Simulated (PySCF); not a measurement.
Job file and geometry (Å, from GFN2-xTB) of an NMR shielding run on `COC1=CBC=CC=C1`, C₇H₉BO, GIAO PBE0/pcSseg-1 NMR shielding, non-relativistic, gas phase (PySCF 2.14.0, density-fitted response routines); density fitting, a coarse starting grid and PySCF grid level 2 are the driver's defaults:

```
$ OMP_NUM_THREADS=1 python probes_run.py task.json out

{"job": {"kind": "nmr", "xc": "PBE0", "basis": "pcSseg-1"}, "charge": 0, "multiplicity": 1}
C      2.986998    -0.361876     0.360127
O      2.017746     0.653655     0.429372
C      0.687021     0.404123     0.223268
C     -0.096230     1.527655     0.338454
B     -1.591543     1.701524     0.205757
C     -2.548430     0.554454    -0.111534
C     -2.261982    -0.759350    -0.322464
C     -1.001889    -1.398288    -0.302970
C      0.252526    -0.913753    -0.074179
H      3.935120     0.133321     0.568945
H      3.035851    -0.815140    -0.635797
H      2.821461    -1.140935     1.112290
H      0.498576     2.407170     0.567773
H     -2.042181     2.777074     0.358008
H     -3.606287     0.794043    -0.183818
H     -3.086803    -1.434715    -0.536385
H     -1.044880    -2.463761    -0.505252
H      1.036167    -1.658885    -0.127892
```

Problem. Write the output of this run.

Solution. 
```
coarse grid: 15360 points
cycle   1  E = -371.5478517725  dE =  1.397e+00  |g| = 6.041e-01  |ddm| = 4.016e+00
cycle   2  E = -371.4600728108  dE =  8.778e-02  |g| = 8.574e-01  |ddm| = 1.480e+00
cycle   3  E = -371.6316801319  dE = -1.716e-01  |g| = 1.389e-01  |ddm| = 9.532e-01
cycle   4  E = -371.6365255502  dE = -4.845e-03  |g| = 5.047e-02  |ddm| = 1.688e-01
cycle   5  E = -371.6371512388  dE = -6.257e-04  |g| = 1.885e-02  |ddm| = 6.239e-02
cycle   6  E = -371.6372333906  dE = -8.215e-05  |g| = 4.891e-03  |ddm| = 2.075e-02
cycle   7  E = -371.6372383636  dE = -4.973e-06  |g| = 1.225e-03  |ddm| = 5.116e-03
final grid: 149224 points
cycle   8  E = -371.7006604580  dE = -3.627e-05  |g| = 1.249e-02  |ddm| = 4.232e-02
cycle   9  E = -371.7006218403  dE =  3.862e-05  |g| = 1.915e-02  |ddm| = 2.449e-02
cycle  10  E = -371.7006918024  dE = -6.996e-05  |g| = 2.094e-03  |ddm| = 1.629e-02
cycle  11  E = -371.7006928151  dE = -1.013e-06  |g| = 2.836e-04  |ddm| = 2.241e-03
cycle  12  E = -371.7006928275  dE = -1.246e-08  |g| = 1.811e-04  |ddm| = 4.669e-04
cycle  13  E = -371.7006928366  dE = -9.088e-09  |g| = 3.923e-05  |ddm| = 1.978e-04
cycle  14  E = -371.7006928370  dE = -3.648e-10  |g| = 1.422e-05  |ddm| = 4.526e-05
converged SCF energy = -371.7006928370

GIAO shielding tensors (ppm)
atom      isotropic    diamagn.    paramagn.     s11        s22        s33       span
  0 C      131.489     244.714    -113.225    105.922    111.888    176.657     70.734
  1 O      203.703     396.465    -192.762     95.340    253.003    262.766    167.425
  2 C        8.083     255.914    -247.831    -88.268      9.671    102.845    191.113
  3 C       40.241     255.265    -215.023    -75.814     34.679    161.859    237.674
  4 B       59.231     192.831    -133.600      6.544     36.038    135.110    128.566
  5 C       19.809     257.087    -237.277   -126.295      8.432    177.291    303.587
  6 C       37.231     254.180    -216.949    -81.270     33.281    159.681    240.951
  7 C       43.465     255.804    -212.339    -73.059     38.948    164.508    237.567
  8 C       60.499     261.543    -201.044    -38.119     51.292    168.326    206.445
  9 H       27.303      27.176       0.127     22.765     26.166     32.977     10.211
 10 H       27.887      29.324      -1.438     24.433     25.630     33.598      9.165
 11 H       27.893      29.168      -1.275     24.432     25.653     33.595      9.164
 12 H       23.460      31.557      -8.097     20.039     20.532     29.809      9.769
 13 H       25.342      30.173      -4.832     23.534     24.074     28.417      4.883
 14 H       22.947      28.882      -5.935     19.712     21.270     27.861      8.149
 15 H       23.559      28.890      -5.332     19.487     23.447     27.742      8.255
 16 H       23.979      30.884      -6.905     19.721     23.459     28.757      9.037
 17 H       24.622      34.383      -9.761     19.583     23.186     31.098     11.514
```

Size and cost of the density-fitted run: 198 basis functions, 46 s wall time on 1 thread of an Intel Xeon Platinum 8259CL, shared host; peak memory 0.88 GiB.
